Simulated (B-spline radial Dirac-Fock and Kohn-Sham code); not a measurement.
**How the binding energies of Th⁹⁺ add up**

System: Th⁹⁺, configuration [Xe] 4f14 5d10 6s2 6p1; nuclear rms radius 5.7848 fm (A = 232).

Input of the calculation (task.json; shells as n, l, electrons):

```json
{"items": [{
  "Z": 90,
  "q": 9,
  "cfg": [[1, 0, 2], [2, 0, 2], [2, 1, 6], [3, 0, 2], [3, 1, 6], [3, 2, 10], [4, 0, 2], [4, 1, 6], [4, 2, 10], [4, 3, 14], [5, 0, 2], [5, 1, 6], [5, 2, 10], [6, 0, 2], [6, 1, 1]],
  "A": 232,
  "rrms": 5.7848,
  "do": ["binding"]
}]}
```

Command: `python xray_run.py task.json out`

Level of theory: ΔSCF Dirac-Fock with Breit, self-energy and vacuum polarisation, finite nucleus, configuration average; an atomic code on a B-spline grid. Correlation and solid-state effects are left out. Energies are counted from the vacuum level.

All terms are in eV, carry their sign (relaxation lowers the binding energy) and add up to the binding energy; ⟨r⟩ is the mean radius of the orbital in the initial state.

```tsv
subshell	−ε (Koopmans)	relaxation	Breit	QED	binding energy	⟨r⟩ (bohr)
K	110549.7	-98.10	-444.40	-236.81	109770.4	0.014
L1	20754.5	-57.01	-54.44	-38.59	20604.4	0.058
L2	19974.9	-62.68	-90.09	-2.59	19819.5	0.048
L3	16537.7	-57.02	-48.97	-4.88	16426.8	0.057
M1	5367.2	-30.29	-10.62	-9.07	5317.3	0.152
M2	5014.2	-31.83	-18.00	-0.86	4963.5	0.143
M3	4218.4	-28.73	-9.08	-1.29	4179.3	0.161
M4	3658.4	-32.33	-7.87	0.66	3618.9	0.139
M5	3496.4	-31.30	-5.15	0.25	3460.2	0.144
N1	1477.5	-11.72	-2.37	-2.37	1461.0	0.331
N2	1318.3	-11.85	-4.13	-0.16	1302.2	0.330
N3	1110.5	-10.26	-1.77	-0.28	1098.2	0.365
N4	855.1	-10.46	-1.25	0.20	843.6	0.363
N5	816.4	-9.98	-0.61	0.10	805.9	0.374
N6	479.9	-10.66	0.06	0.18	469.5	0.366
N7	470.1	-10.40	0.34	0.14	460.2	0.372
O1	424.2	-2.78	-0.50	-0.55	420.4	0.701
O2	360.8	-2.63	-0.85	-0.01	357.4	0.732
O3	313.0	-2.10	-0.31	-0.04	310.6	0.804
O4	216.4	-1.73	-0.14	0.06	214.6	0.896
O5	209.1	-1.58	-0.02	0.04	207.6	0.923
P1	151.6	-0.35	-0.12	-0.14	?	1.439
P2,3	125.9	-0.21	-0.12	0.00	125.5	1.678
```

Q: Which binding energy belongs in the row of P1?

A: 151.0 eV, the sum of the terms in that row (to rounding).

For the deepest level, K (1s), the Breit terms make up -0.405 % of the binding energy, QED -0.216 % and orbital relaxation -0.089 %.

Spin-orbit splittings: 2p 3392.7 eV, 3p 784.2 eV, 3d 158.6 eV, 4p 204.0 eV, 4d 37.72 eV, 4f 9.25 eV, 5p 46.78 eV, 5d 7.02 eV.

Going to the tabulated ground configuration of the next ion removes an electron from P2,3 (6p), computed at 125.5 eV. NIST lists 133 ± 2.2 eV as the ionisation energy of this species (theoretical), +7.47 eV from the computed value. Where a p, d or f shell is open in either ion the computed value averages over both j values and all terms, while the table refers to the lowest levels; that difference holds spin-orbit splitting (largest in heavy or highly charged ions), term energies where several electrons share open shells, and correlation, and it can reach 10 % or more.
